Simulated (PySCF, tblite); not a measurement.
Isomers of CH12OSSi5. All values are computed: GFN2-xTB (tblite) harmonic vibrations without scaling, gas phase. Against measured fundamentals such values can be off by several per cent, at times by over 20. Modes of hydrogen on silicon can be 10 to 20 % off. One conformer each.

Electronic energies: PBE0/pcSseg-1 single points on the GFN2-xTB geometries (PySCF, gas phase).

```tsv
SMILES	electronic energy, lowest = 0 (kJ/mol)
CS[Si@@H]1[SiH2][SiH2][SiH2][Si@@H]1O	16.2
CS[Si@@H]1[SiH2][SiH2][Si@@H]1O[SiH3]	0.0
CS[SiH2][Si]1([SiH3])[SiH2]O[SiH2]1	23.2
CS[Si@@H]1[SiH2][SiH2][Si@H]1O[SiH3]	5.2
CO[Si@@H]1[SiH2][SiH2][SiH2]S[SiH2]1	8.1
CS[Si@H]1[SiH2][Si@H](O[SiH3])[SiH2]1	5.3
CS[Si@H]1[SiH2][Si@@H](O[SiH3])[SiH2]1	1.2
O[Si@H]1SC[SiH2][Si]1([SiH3])[SiH3]	9.6
```

Question: How do GFN2-xTB zero-point energies change the relative energies?

Answer: 
| SMILES | ZPE (kJ/mol) | of it from modes above 1550 cm⁻¹ | electronic (kJ/mol) | with ZPE, lowest = 0 (kJ/mol) | lowest mode (cm⁻¹) | rings |
| --- | --- | --- | --- | --- | --- | --- |
| CS[Si@@H]1[SiH2][SiH2][Si@@H]1O[SiH3] | 304.1 | 172.6 | 0.0 | 0.0 | 23 | 1 |
| CS[Si@H]1[SiH2][Si@@H](O[SiH3])[SiH2]1 | 304.3 | 172.8 | 1.2 | 1.5 | 29 | 1 |
| CS[Si@@H]1[SiH2][SiH2][Si@H]1O[SiH3] | 303.5 | 172.1 | 5.2 | 4.7 | 26 | 1 |
| CS[Si@H]1[SiH2][Si@H](O[SiH3])[SiH2]1 | 303.9 | 172.7 | 5.3 | 5.1 | 15 | 1 |
| CO[Si@@H]1[SiH2][SiH2][SiH2]S[SiH2]1 | 310.1 | 170.6 | 8.1 | 14.1 | 31 | 1 |
| O[Si@H]1SC[SiH2][Si]1([SiH3])[SiH3] | 303.9 | 177.1 | 9.6 | 9.4 | 18 | 1 |
| CS[Si@@H]1[SiH2][SiH2][SiH2][Si@@H]1O | 310.0 | 180.4 | 16.2 | 22.0 | 12 | 1 |
| CS[SiH2][Si]1([SiH3])[SiH2]O[SiH2]1 | 305.7 | 174.1 | 23.2 | 24.8 | 10i | 1 |

The zero-point energies span 6.6 kJ/mol, from `CS[Si@@H]1[SiH2][SiH2][Si@H]1O[SiH3]` to `CO[Si@@H]1[SiH2][SiH2][SiH2]S[SiH2]1`. Slightly imaginary modes are left out of the zero-point energy: `CS[SiH2][Si]1([SiH3])[SiH2]O[SiH2]1` 9.9i cm⁻¹. The lowest isomer stays, but the order above it changes.

Question: And how do the electronic energies of GFN2-xTB itself compare?

Answer: `CS[Si@@H]1[SiH2][SiH2][Si@@H]1O[SiH3]` 12.4; `CS[Si@H]1[SiH2][Si@@H](O[SiH3])[SiH2]1` 4.9; `CS[Si@@H]1[SiH2][SiH2][Si@H]1O[SiH3]` 0.0; `CS[Si@H]1[SiH2][Si@H](O[SiH3])[SiH2]1` 6.3; `CO[Si@@H]1[SiH2][SiH2][SiH2]S[SiH2]1` 26.4; `O[Si@H]1SC[SiH2][Si]1([SiH3])[SiH3]` 140.6; `CS[Si@@H]1[SiH2][SiH2][SiH2][Si@@H]1O` 178.5; `CS[SiH2][Si]1([SiH3])[SiH2]O[SiH2]1` 40.5 kJ/mol, lowest = 0. Against the energies above, taken from the same isomer `CS[Si@@H]1[SiH2][SiH2][Si@@H]1O[SiH3]`, the largest difference is 149.9 kJ/mol.

Question: What do entropy and thermal enthalpy add at 298.15 K and 1 bar (rigid rotor, harmonic oscillator, one conformer each)?

Answer: 
| SMILES | point group | symmetry number | S (J/(mol K)) | H − H(0) (kJ/mol) | ZPE + H − H(0) − TS (kJ/mol) |
| --- | --- | --- | --- | --- | --- |
| CS[Si@H]1[SiH2][Si@@H](O[SiH3])[SiH2]1 | C1 | 1 | 552.2 | 46.18 | 185.9 |
| CS[Si@@H]1[SiH2][SiH2][Si@H]1O[SiH3] | C1 | 1 | 562.2 | 46.43 | 182.3 |
| CO[Si@@H]1[SiH2][SiH2][SiH2]S[SiH2]1 | C1 | 1 | 529.7 | 43.72 | 195.9 |

Not tabulated: `CS[Si@@H]1[SiH2][SiH2][Si@@H]1O[SiH3]` (lowest mode only 23 cm⁻¹); `CS[Si@H]1[SiH2][Si@H](O[SiH3])[SiH2]1` (lowest mode only 15 cm⁻¹); `O[Si@H]1SC[SiH2][Si]1([SiH3])[SiH3]` (lowest mode only 18 cm⁻¹); `CS[Si@@H]1[SiH2][SiH2][SiH2][Si@@H]1O` (lowest mode only 12 cm⁻¹); `CS[SiH2][Si]1([SiH3])[SiH2]O[SiH2]1` (lowest mode only 10i cm⁻¹).

Wall times with 20 atoms in the input: PBE0/pcSseg-1 NMR shielding in PySCF (8 runs), 1.7 to 2.5 min each. They ran on one thread of Arm Neoverse N1. Each time covers all that its run computed. The hosts were shared with other jobs, which can slow a run.
